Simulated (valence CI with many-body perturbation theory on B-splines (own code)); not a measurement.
**Lr XXI: what each term of the Hamiltonian does**

Calculated by relativistic CI+MBPT: five valence electrons over a frozen Dirac-Fock core [Xe] 4f14 5d10, a basis of 7 s, 7 p, 7 d, 7 f, 4 g, 2 h functions for each j, with the one-electron correlation potential Σ1, the two-electron term Σ2, the three-electron term Σ3, Breit, model QED; selected CI, second order for the rest, scaled by the run's own slope (own B-spline code, finite nucleus).

No measured levels were compared; by estimate terms of the open shell hold to a few per cent of their energy, and close levels can change places. Core correlation moves these levels by up to 21000 cm⁻¹, and in measured spectra 5 to 20 % of such shifts remained as error; rates that hang on mixing are uncertain with them. Among the levels kept, up to 550 cm⁻¹ of a level comes from second order outside the variational space, and about a tenth of that is noise between levels of different J, which matters for small intervals.

Each rung adds one term. CI alone is the Dirac-Coulomb CI over the frozen core; QED comes last and gives the full result, which names the levels. Energies are above (5f5/2^3 6s^2) J=9/2 on the same rung, in cm⁻¹. A blank means that the level has no clear partner on that rung.

Levels are named by their leading jj configuration (3d3/2^4 stands for four electrons in 3d with j = 3/2), which in mixed levels can hold well under half, so a name can repeat and another be missing. Letters in brackets count levels of one name in rising energy.

| Level | CI alone | + Σ1 | + Σ2 | + Σ3 | + Breit | Full |
| --- | --- | --- | --- | --- | --- | --- |
| (5f5/2^3 6s^2) J=3/2 | 18704 | 18723 | 18686 | 18992 | 19228 | 19245 |
| (5f5/2^2 5f7/2 6s^2) J=11/2 [a] | 26381 | 27422 | 28173 | 28143 | 27254 | 27382 |
| (5f5/2^3 6s^2) J=5/2 | 32390 | 32567 | 31785 | 32003 | 32104 | 32125 |
| (5f5/2^2 5f7/2 6s^2) J=9/2 [a] | 38611 | 39612 | 40462 | 40374 | 39611 | 39735 |
| (5f5/2^2 5f7/2 6s^2) J=13/2 | 43074 | 44407 | 44678 | 44653 | 43496 | 43682 |
| (5f5/2^2 5f7/2 6s^2) J=3/2 [a] | 43183 | 44258 | 45259 | 45725 | 45105 | 45246 |
| (5f5/2^2 5f7/2 6s^2) J=5/2 [a] | 44798 | 45848 | 46102 | 46170 | 45497 | 45628 |
| (5f5/2^2 5f7/2 6s^2) J=7/2 [a] | 46632 | 47715 | 48360 | 48313 | 47544 | 47677 |
| (5f5/2^2 5f7/2 6s^2) J=15/2 | 55237 | 56657 | 55928 | 55883 | 54596 | 54783 |
| (5f5/2^2 5f7/2 6s^2) J=7/2 [b] | 54638 | 55831 | 55461 | 55583 | 54818 | 54959 |
| (5f5/2^2 5f7/2 6s^2) J=11/2 [b] | 62117 | 63378 | 63020 | 63319 | 62363 | 62523 |
| (5f5/2^2 5f7/2 6s^2) J=3/2 [b] | 62149 | 63265 | 62686 | 63063 | 62436 | 62574 |
| (5f5/2^2 5f7/2 6s^2) J=1/2 | 62107 | 63275 | 62653 | 63217 | 62615 | 62776 |
| (5f5/2^2 5f7/2 6s^2) J=5/2 [b] | 62516 | 63555 | 63028 | 63396 | 62867 | 62996 |
| (5f5/2^2 5f7/2 6s^2) J=9/2 [b] | 65569 | 67159 | 67085 | 67141 | 66002 | 66186 |
| (5f5/2 5f7/2^2 6s^2) J=13/2 [a] | 65927 | 67771 | 68265 | 68176 | 66644 | 66903 |
| (5f5/2 5f7/2^2 6s^2) J=9/2 [a] | 74512 | 76485 | 77361 | 77258 | 75701 | 75947 |
| (5f5/2 5f7/2^2 6s^2) J=7/2 [a] | 75803 | 77896 | 79323 | 79203 | 77658 | 77915 |
| (5f5/2 5f7/2^2 6s^2) J=15/2 | 78170 | 80239 | 79576 | 79517 | 77676 | 77960 |
| (5f5/2 5f7/2^2 6s^2) J=11/2 [a] | 79317 | 81283 | 81952 | 81732 | 80116 | 80360 |
| (5f5/2 5f7/2^2 6s^2) J=3/2 [a] | 77842 | 79878 | 81614 | 82067 | 80676 | 80935 |
| (5f5/2 5f7/2^2 6s^2) J=5/2 [a] | 84580 | 86721 | 88375 | 88607 | 87079 | 87346 |
| (5f5/2 5f7/2^2 6s^2) J=9/2 [b] | 89573 |  | 91593 | 91625 | 90184 | 90432 |
| (5f5/2 5f7/2^2 6s^2) J=7/2 [b] | 91253 | 93017 | 92339 | 92560 | 91405 | 91619 |
| (5f5/2 5f7/2^2 6s^2) J=1/2 | 89166 | 91243 | 92284 | 92891 | 91542 | 91846 |
| (5f5/2 5f7/2^2 6s^2) J=11/2 [b] | 91220 | 93489 | 93686 | 93768 | 91939 | 92216 |
| (5f5/2 5f7/2^2 6s^2) J=13/2 [b] | 95604 | 97746 | 97142 | 97503 | 95748 | 96043 |
| (5f5/2 5f7/2^2 6s^2) J=3/2 [b] | 95927 | 97948 | 98576 | 98980 | 97562 | 97841 |
| (5f5/2 5f7/2^2 6s^2) J=17/2 | 101629 | 103825 | 101234 | 101193 | 99226 | 99525 |
| (5f5/2 5f7/2^2 6s^2) J=5/2 [b] | 100526 | 101933 | 103953 | 104033 | 102716 | 102985 |
| (5f7/2^3 6s^2) J=15/2 | 107556 | 110524 | 110906 | 110733 | 108253 | 108651 |

Question: How does the ionisation energy move along the ladder, and which term matters most?

Answer: CI alone 433.87, + Σ1 436.44, + Σ2 439.22, + Σ3 439.06, + Breit 439.10, + QED 439.20 eV. The largest step is Σ2, 2.77 eV, with Σ1 about as large (2.58). NIST lists 459 ± 24 eV (theoretical).

Timing: the calculation behind this took 19 min of wall time on one thread of Intel Xeon at 2.3 GHz. The host was shared, so the time is rough.
